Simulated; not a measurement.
One change: `C#CC(F)[SiH3]` becomes `F[SiH2]C(F)[SiH3]`.

PBE0-D4/def2-TZVP geometries, multiplicity 1. Each molecule was computed in one conformer, which needn't be the lowest.

```csv
property,`C#CC(F)[SiH3]`
HOMO–LUMO gap (PBE0/def2-TZVPP) / eV,7.53
HOMO energy (B3LYP/def2-TZVPP) / eV,-7.60
HOMO–LUMO gap (B3LYP/def2-TZVPP) / eV,7.10
LUMO energy (B3LYP/def2-TZVPP) / eV,-0.50
HOMO energy (PBE0/def2-TZVPP) / eV,-7.81
HOMO energy (PBE/def2-TZVPP) / eV,-6.58
```

Question: What does the change do to each property? (Best estimate.)

Answer: Computed: 
```tsv
property	`F[SiH2]C(F)[SiH3]`	shift
HOMO–LUMO gap (PBE0/def2-TZVPP) / eV	8.00	0.47
HOMO energy (B3LYP/def2-TZVPP) / eV	-8.31	-0.71
HOMO–LUMO gap (B3LYP/def2-TZVPP) / eV	7.57	0.47
LUMO energy (B3LYP/def2-TZVPP) / eV	-0.74	-0.24
HOMO energy (PBE0/def2-TZVPP) / eV	-8.53	-0.72
HOMO energy (PBE/def2-TZVPP) / eV	-7.10	-0.52
```

With PBE0 the HOMO falls by 0.72 eV and the LUMO falls by 0.25 eV, so the gap widens by about 0.47 eV. PBE moves the HOMO by -0.52 eV and ωB97M-V by -0.74 eV.

Positive LUMOs are unbound, so they and the gaps depend on the basis.

B3LYP here is the variant with VWN-RPA as its local correlation; programs differ in this.

Wall-clock times of runs on species here (10 to 11 atoms): PBE0-D4/def2-TZVPP single point (2 runs), 2.4 to 3.3 s each; B97M-V/def2-TZVPP single point, 7.5 s; PBE0-D4/def2-TZVP relaxation (2 runs), 26 s each; PBE0-D4/def2-TZVP vibrational analysis, 1.9 min. They ran on 4 threads of Arm Neoverse V1. The hosts were shared, so the times are rough. The program was a development build.
